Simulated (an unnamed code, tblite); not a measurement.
Ion pair family: gap (eV) at several levels, gas phase, relaxed structures; the unnamed code, xTB through tblite. Core potentials for I in the def2 sets, no spin–orbit coupling. A dash marks a value that wasn't run or was left out as unsound. The structures are stationary points that may keep the symmetry of their start.

```tsv
species	state	geometry	GFN2-xTB	PBE-D4/def2-SVP	PBE-D4/def2-TZVP	r2SCAN-D4/def2-TZVP	PBE0-D4/def2-SVP
naphthyltetrahydrothiophenium benzoate (C25H28O3S)	singlet	PBE-D4/def2-SVP	2.01	2.27	2.46	–	4.56
dibenziodolium hydroxide (C12H9IO)	singlet	PBE0-D4/def2-SVP	2.96	3.33	3.44	3.77	5.32
methyldiphenylsulfonium hydroxide (C13H14OS)	singlet	PBE0-D4/def2-SVP	2.94	3.01	3.20	3.56	5.16
tetramethylammonium tetracyanoborate (C8H12BN5)	singlet	PBE-D4/def2-SVP	4.01	5.70	5.69	6.27	8.12
N-butyl-N-methylpyrrolidinium bromide (C9H20BrN)	singlet	PBE-D4/def2-SVP	4.49	3.31	3.35	4.17	5.36
1-ethyl-3-methylimidazolium dicyanamide (C8H11N5)	singlet	PBE-D4/def2-SVP	1.02	2.34	2.50	2.89	4.45
methyldiphenylsulfonium nonaflate (C17H13F9O3S2)	singlet	r2SCAN-D4/def2-SVP	3.27	2.52	2.77	3.24	5.03
tetramethylammonium triflate (C5H12F3NO3S)	singlet	PBE-D4/def2-SVP	7.01	3.90	3.98	4.86	6.57
```

Task: Estimate the column for PBE0-D4/def2-TZVP.

Result: naphthyltetrahydrothiophenium benzoate (C25H28O3S) 4.62; dibenziodolium hydroxide (C12H9IO) 5.32; methyldiphenylsulfonium hydroxide (C13H14OS) 5.28; tetramethylammonium tetracyanoborate (C8H12BN5) 8.00; N-butyl-N-methylpyrrolidinium bromide (C9H20BrN) 5.30; 1-ethyl-3-methylimidazolium dicyanamide (C8H11N5) 4.59; methyldiphenylsulfonium nonaflate (C17H13F9O3S2) 5.21; tetramethylammonium triflate (C5H12F3NO3S) 6.48.

Over the 7 species that have every level, the mean is 3.67 at GFN2-xTB, 3.44 at PBE-D4/def2-SVP, 3.56 at PBE-D4/def2-TZVP, 4.11 at r2SCAN-D4/def2-TZVP, 5.72 at PBE0-D4/def2-SVP, 5.74 at PBE0-D4/def2-TZVP. Orbital gaps grow with the share of exact exchange and aren't one observable across functionals.

Time and hardware: 127 timed runs behind this (inputs of 23 to 57 atoms), on 1 to 4 threads of various AMD EPYC and Arm Neoverse processors, plus one NVIDIA H100 GPU for 23 of the runs. Of these: PBE0-D4/def2-SVP relaxation in the unnamed code (2 runs, 23 to 29 atoms), 3.1 to 4.2 min each on 4 threads. The times give a sense of scale. The hosts and some GPUs were shared with other jobs. The unnamed code was a development build.
